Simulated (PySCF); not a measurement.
Isomers of C7H13P, mass 128.075 u with the commonest isotopes. Method: PBE0-D3(BJ)/def2-SVP geometry optimisation, gas phase in PySCF. One conformer each, none proved a minimum here; rigid rotors.

Question: Order these by rotational constant C, smallest first.
A. `[CH3:1][C:2]#[C:3][P:4]([CH3:5])[CH:6]([CH3:7])[CH3:8]` with C3–P4–C6–C7 171°
B. `[CH2:1]1[CH2:2][CH:3]2[CH2:4][CH2:5][CH2:6][P:7]2[CH2:8]1` with C8–C1–C2–C3 -49°, C1–C2–C3–C4 -79°, C2–C3–C4–C5 138°, C3–C4–C5–C6 -45°
C. `[CH3:1][CH2:2][P:3]1[CH2:4][CH:5]=[C:6]([CH3:7])[CH2:8]1` with C1–C2–P3–C4 -173°, C2–P3–C4–C5 84°, P3–C4–C5–C6 11°, C5–C6–C8–P3 -12°, C2–P3–C8–C6 -83°
D. `[CH3:1][C:2]#[C:3][PH:4][CH2:5][CH:6]([CH3:7])[CH3:8]` with C3–P4–C5–C6 -92°, P4–C5–C6–C7 61°
E. `CC#CPC(C)(C)C`
F. `[CH3:1][C:2]1=[C:3]([CH3:4])[CH2:5][P:6]([CH3:7])[CH2:8]1` with C2–C3–C5–P6 13°, C3–C5–P6–C7 82°, C5–P6–C8–C2 16°, C1–C2–C8–P6 169°

Answer: D (726.1 MHz), A (760.8 MHz), E (814.4 MHz), C (1017 MHz), F (1075 MHz), B (1356 MHz).

Question: Order these by rotational constant B, largest first.
A. `CC#CPC(C)(C)C`
B. `[CH3:1][C:2]#[C:3][P:4]([CH3:5])[CH:6]([CH3:7])[CH3:8]` with C3–P4–C6–C7 171°
C. `[CH3:1][CH2:2][P:3]1[CH2:4][CH:5]=[C:6]([CH3:7])[CH2:8]1` with C1–C2–P3–C4 -173°, C2–P3–C4–C5 84°, P3–C4–C5–C6 11°, C5–C6–C8–P3 -12°, C2–P3–C8–C6 -83°
D. `[CH3:1][C:2]1=[C:3]([CH3:4])[CH2:5][P:6]([CH3:7])[CH2:8]1` with C2–C3–C5–P6 13°, C3–C5–P6–C7 82°, C5–P6–C8–C2 16°, C1–C2–C8–P6 169°
E. `[CH2:1]1[CH2:2][CH:3]2[CH2:4][CH2:5][CH2:6][P:7]2[CH2:8]1` with C8–C1–C2–C3 -49°, C1–C2–C3–C4 -79°, C2–C3–C4–C5 138°, C3–C4–C5–C6 -45°

Answer: E (1758 MHz), D (1362 MHz), C (1218 MHz), B (962.1 MHz), A (880.1 MHz).

Question: Order these by radius of gyration √(Σ m r²/M), smallest first.
A. `[CH3:1][C:2]#[C:3][PH:4][CH2:5][CH:6]([CH3:7])[CH3:8]` with C3–P4–C5–C6 -92°, P4–C5–C6–C7 61°
B. `[CH3:1][C:2]#[C:3][P:4]([CH3:5])[CH:6]([CH3:7])[CH3:8]` with C3–P4–C6–C7 171°
C. `[CH3:1][CH2:2][P:3]1[CH2:4][CH:5]=[C:6]([CH3:7])[CH2:8]1` with C1–C2–P3–C4 -173°, C2–P3–C4–C5 84°, P3–C4–C5–C6 11°, C5–C6–C8–P3 -12°, C2–P3–C8–C6 -83°
D. `[CH3:1][C:2]1=[C:3]([CH3:4])[CH2:5][P:6]([CH3:7])[CH2:8]1` with C2–C3–C5–P6 13°, C3–C5–P6–C7 82°, C5–P6–C8–C2 16°, C1–C2–C8–P6 169°
E. `[CH2:1]1[CH2:2][CH:3]2[CH2:4][CH2:5][CH2:6][P:7]2[CH2:8]1` with C8–C1–C2–C3 -49°, C1–C2–C3–C4 -79°, C2–C3–C4–C5 138°, C3–C4–C5–C6 -45°

Answer: E (1.828 Å), D (2.020 Å), C (2.076 Å), B (2.326 Å), A (2.388 Å).

```json
{"SMILES": "CC1=C(C)CP(C)C1", "point group": "Cs", "Ia (u·Å²)": "204.37", "Ib (u·Å²)": "371.18", "Ic (u·Å²)": "470.12", "κ": "-0.59", "μa (D)": "1.30", "μb (D)": "0.00", "μc (D)": "0.86"}
{"SMILES": "CC#CP(C)C(C)C", "point group": "C1", "Ia (u·Å²)": "196.35", "Ib (u·Å²)": "525.31", "Ic (u·Å²)": "664.28", "κ": "-0.78", "μa (D)": "0.61", "μb (D)": "0.25", "μc (D)": "1.42"}
{"SMILES": "CC#CPC(C)(C)C", "point group": "C1", "Ia (u·Å²)": "164.13", "Ib (u·Å²)": "574.22", "Ic (u·Å²)": "620.57", "κ": "-0.94", "μa (D)": "0.55", "μb (D)": "1.43", "μc (D)": "0.43"}
{"SMILES": "C1CC2CCCP2C1", "point group": "C1", "Ia (u·Å²)": "195.13", "Ib (u·Å²)": "287.55", "Ic (u·Å²)": "372.82", "κ": "-0.35", "μa (D)": "0.13", "μb (D)": "0.93", "μc (D)": "1.14"}
{"SMILES": "CC#CPCC(C)C", "point group": "C1", "Ia (u·Å²)": "181.00", "Ib (u·Å²)": "584.21", "Ic (u·Å²)": "696.03", "κ": "-0.87", "μa (D)": "0.52", "μb (D)": "1.01", "μc (D)": "1.06"}
{"SMILES": "CCP1CC=C(C)C1", "point group": "C1", "Ia (u·Å²)": "192.67", "Ib (u·Å²)": "414.78", "Ic (u·Å²)": "497.02", "κ": "-0.75", "μa (D)": "0.82", "μb (D)": "0.71", "μc (D)": "0.92"}
```

Run times: 6 timed runs behind this (PBE0-D3(BJ)/def2-SVP geometry optimisation; inputs of 21 atoms) needed 77 s to 2.7 min of wall time each (median 1.7 min), on one thread of various AMD EPYC and Arm Neoverse processors. The hosts were shared with other jobs.
